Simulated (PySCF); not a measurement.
Input for PySCF:
```python
from pyscf import gto, scf, dft, solvent

mol = gto.M(
    atom='''
C    -0.026897    0.018984    2.001013
C    -0.009048   -0.040491    0.661147
C     0.007895   -0.424510   -0.533469
C     0.024449    0.236075   -1.865984
H    -0.956310    0.023990    2.571257
H     0.886961    0.030443    2.595752
H    -0.013754    1.346611   -1.850473
H     0.934334   -0.040729   -2.419680
H    -0.829626   -0.100665   -2.473091
''',
    basis='6-31g',
    charge=-1,
    spin=0,
    verbose=4,
)

mf = dft.RKS(mol)
mf.xc = 'b3lyp'
mf = mf.PCM()
mf.with_solvent.method = 'IEF-PCM'
mf.with_solvent.eps = 7.4257
mf.kernel()
```

Task: What does this run give for the HOMO energy, number of basis functions, Mulliken (on the basis functions themselves) charges in atom order, total energy?

Result: 
- HOMO energy = -2.19 eV
- number of basis functions = 46
- Mulliken (on the basis functions themselves) charges in atom order = C1 -0.59, C2 -0.05, C3 -0.28, C4 -0.48, H5 0.05, H6 0.05, H7 0.09, H8 0.11, H9 0.11
- total energy = -155.3687 Eh

Task: Roughly what does it cost on one core?

Result: around 19 core-seconds (rough).
